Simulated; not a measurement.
Cost and result for the atomization energy of CH$_{2}$Cl$_{2}$OSi (7 atoms, 6 bonds).

```json
{"atom": "Cl1", "x (Å)": "-0.936", "y (Å)": "-0.009", "z (Å)": "1.930"}
{"atom": "C2", "x (Å)": "-0.968", "y (Å)": "-0.008", "z (Å)": "0.131"}
{"atom": "O3", "x (Å)": "0.277", "y (Å)": "0.002", "z (Å)": "-0.446"}
{"atom": "Si4", "x (Å)": "1.788", "y (Å)": "0.014", "z (Å)": "0.244"}
{"atom": "Cl5", "x (Å)": "2.868", "y (Å)": "0.024", "z (Å)": "-1.544"}
{"atom": "H6", "x (Å)": "-1.507", "y (Å)": "-0.909", "z (Å)": "-0.159"}
{"atom": "H7", "x (Å)": "-1.521", "y (Å)": "0.886", "z (Å)": "-0.157"}
```

The species carries charge 0 and has multiplicity 1. The bonds changed during the relaxation, so this is another structure than the one it started from. All single points use the PBE0-D4/def2-TZVP geometry. Program: an electronic-structure code. All runs use 2 threads of an Arm Neoverse V1 on a shared host. Times are those of one run each, without the atoms' runs, and a repeat can differ threefold. Electronic energies, without spin–orbit coupling; frozen cores. CCSD(T)/CBS adds CCSD(T) − MP2 in def2-TZVPP to the MP2 limit, and its time is that of the two runs behind it. T1 = 0.013; the RHF reference is unstable towards UHF. HSE06 is the plane-wave form, built on full-range PBE exchange.

CCSD(T)/CBS is a level of theory with its own doubt, some kJ/mol a heavy atom from the limit and from the frozen cores, so smaller differences don't rank the functionals.

```tsv
level	functions	wall time
LDA (SPW92)/def2-TZVPP	216	1.8 s
revPBE-D4/def2-TZVPP	216	2.8 s
PBE-D4/def2-TZVPP (with forces)	216	3.4 s
CCSD(T)/def2-SVP	92	4.1 s
PBE0-D4/def2-TZVPP	216	4.7 s
HSE06-D4/def2-TZVPP	216	4.9 s
r2SCANh-D4/def2-TZVPP	216	8 s
PBE-QIDH/def2-TZVPP	216	8 s
B97M-V/def2-TZVPP	216	14 s
ωB97M-V/def2-TZVPP (with forces)	216	18 s
MP2/def2-QZVPP	384	27 s
CCSD(T)/def2-TZVPP	216	2.1 min
CCSD(T)/CBS(def2)	–	2.6 min
```

(1) What atomization energy does each give, and how far from CCSD(T)/CBS? (An estimate is asked.)

## Answers

(1) The program gave:
```csv
level,atomization (kcal/mol),difference from CCSD(T)/CBS,per bond
LDA (SPW92)/def2-TZVPP,702.0,105.8,17.6
revPBE-D4/def2-TZVPP,596.9,0.7,0.1
PBE-D4/def2-TZVPP (with forces),615.6,19.4,3.2
CCSD(T)/def2-SVP,547.0,-49.2,-8.2
PBE0-D4/def2-TZVPP,597.6,1.4,0.2
HSE06-D4/def2-TZVPP,598.2,2.0,0.3
r2SCANh-D4/def2-TZVPP,592.6,-3.6,-0.6
PBE-QIDH/def2-TZVPP,590.9,-5.3,-0.9
B97M-V/def2-TZVPP,600.6,4.4,0.7
ωB97M-V/def2-TZVPP (with forces),602.1,5.9,1.0
MP2/def2-QZVPP,608.5,12.3,2.1
CCSD(T)/def2-TZVPP,575.1,-21.1,-3.5
CCSD(T)/CBS(def2),596.2,0.0,0.0
```

In def2-TZVPP, CCSD(T) changes the Hartree–Fock value by +165.1 kcal/mol (the triples alone add +13.8 kcal/mol) and MP2 by +185.9 kcal/mol; breaking electron pairs costs correlation energy, which Hartree–Fock lacks. From r2SCAN to r2SCAN0 (25 % exact exchange), in def2-TZVPP and without D4, the atomization energy moves by −15.5 kcal/mol: exact exchange takes away binding that semilocal exchange gives to molecules. Leaving LDA and LC-ωPBE aside and taking each functional with its dispersion term where it has one, the values spread over 48.1 kcal/mol, from BHLYP-D4 to PBE-D4. LDA lies +91.2 kcal/mol from PBE without D4, its usual overbinding.
